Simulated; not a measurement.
Reactions of `C[SiH2]S[SiH](Cl)Cl`.

Computed with an electronic-structure code on PBE0-D4/def2-TZVP structures; ΔE is electronic, products minus reactants. CBS: MP2 limit from def2 TZ/QZ plus the TZ coupled-cluster correction, frozen cores. This one scheme is used for every species. For Br, Ge outer-core shells are correlated without core-valence functions, which leaves a few kJ/mol of doubt a bond. Scalar relativity is left out up to krypton. Each species was taken in one conformer, which may not be the lowest.

Task: Order these by ΔE at CCSD(T)/CBS, lowest first. (Best estimate.)
A. `C[SiH2]S[SiH](Cl)Cl` + `CC[SiH2]C` → `C[SiH2][SiH](Cl)Cl` + `CCS[SiH2]C`
B. `C[SiH2]S[SiH](Cl)Cl` + `C[O][GeH3]` → `C[SiH2][O][GeH3]` + `CS[SiH](Cl)Cl`
C. `C[SiH2]S[SiH](Cl)Cl` + `O[SiH](O)C[SiH2]F` → `O[SiH](O)C[SiH](Cl)Cl` + `C[SiH2]S[SiH2]F`
D. `C[SiH2]S[SiH](Cl)Cl` + `OCO` → `C[SiH2]OCO` + `S[SiH](Cl)Cl`
E. `C[SiH2]S[SiH](Cl)Cl` + `CCS` → `CCS[SiH2]C` + `S[SiH](Cl)Cl`
F. `C[SiH2]S[SiH](Cl)Cl` + `[SiH3]Br` → `C[SiH2][SiH2]Br` + `S[SiH](Cl)Cl`
G. `C[SiH2]S[SiH](Cl)Cl` + `CBCl` → `C[SiH2]BCl` + `CS[SiH](Cl)Cl`

Result: B (-85.7 kJ/mol), D (-16.5 kJ/mol), C (-8.3 kJ/mol), E (+13.7 kJ/mol), F (+70.1 kJ/mol), A (+111.0 kJ/mol), G (+153.6 kJ/mol).

Largest T1 diagnostic: 0.012, for `C[SiH2]BCl`.

Wall times of runs on species here: PBE0-D4/def2-TZVP vibrational analysis (11 runs), 20 s to 8.4 min each. They ran on 2 to 4 threads of various Arm Neoverse and Intel Xeon processors (where recorded). Some shared hosts; development build.
